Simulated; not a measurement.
All-electron atom: Xe in [Kr] 4d8 5s2 5p6 6p2 (not the ground configuration).

Calculated with a radial shooting solver on a logarithmic mesh with Libxc functionals: scalar-relativistic Kohn-Sham, PBE, spin-polarised, spherical densities, finite nucleus; open shells are filled with parallel spins first (spin-orbit coupling, left out, can overturn this in heavy ions); Fermi nuclear charge, rms radius 4.7859 fm.

Energy parts (hartree):
| part | energy |
|---|---|
| total | -7441.86468 |
| kinetic | 7825.90296 |
| electron-nucleus | -17961.22577 |
| Hartree | 2878.60601 |
| exchange-correlation | -185.14788 |

Orbitals (lengths in bohr, moments of r in powers of bohr; r(max) is where P^2 peaks; r(90%) holds 90 % of the orbital's charge):
orbital	occ.	eigenvalue (hartree)	r(90%)	<1/r>	r(max)	<r^4>
1s up	1	-1264.278	0.0480	58.10	0.01716	2.435e-06
1s down	1	-1264.277	0.0480	58.10	0.01716	2.435e-06
2s up	1	-197.8257	0.177	13.33	0.09697	0.0004121
2s down	1	-197.7966	0.177	13.33	0.09696	0.0004120
2p up	3	-177.6369	0.163	12.73	0.07781	0.0002986
2p down	3	-177.6142	0.163	12.73	0.07780	0.0002985
3s up	1	-41.39435	0.450	4.794	0.2789	0.01745
3s down	1	-41.38049	0.450	4.794	0.2789	0.01743
3p up	3	-34.87597	0.456	4.555	0.2727	0.01829
3p down	3	-34.86008	0.456	4.555	0.2728	0.01826
3d up	5	-25.22148	0.440	4.315	0.2258	0.01576
3d down	5	-25.19656	0.440	4.315	0.2258	0.01573
4s up	1	-8.32411	1.02	1.973	0.6582	0.4683
4s down	1	-8.23637	1.02	1.974	0.6578	0.4695
4p up	3	-6.23133	1.09	1.820	0.6887	0.6212
4p down	3	-6.14412	1.10	1.819	0.6884	0.6250
4d up	5	-3.16072	1.27	1.567	0.7361	1.116
4d down	3	-3.07792	1.28	1.563	0.7361	1.140
5s up	1	-1.25932	2.43	0.7793	1.532	15.21
5s down	1	-1.23870	2.45	0.7721	1.542	15.62
5p up	3	-0.74328	2.86	0.6645	1.731	29.21
5p down	3	-0.72984	2.88	0.6588	1.742	29.86
6p up	2	-0.08744	8.58	0.2040	5.327	2366

The highest occupied level is 6p up at -2.379 eV. The spin density at the nucleus is 0.133 e/bohr^3 (1s -0.190, 2s -2.102, 3s 0.359, 4s -0.599, 5s 2.666). Spin moment in Bohr magnetons: 4. Summed over all electrons, <r^2> = 126.2 bohr^2, which gives a Langevin (diamagnetic) susceptibility term of -99.9 x 10^-6 cm^3/mol. The electron density at the nucleus is 2.807e+05 e/bohr^3 (large components only). The density falls to 0.001 e/bohr^3 at r = 5.90 bohr.

Timing: the calculation behind this took 0.25 s (wall time) on one thread (processor not recorded).
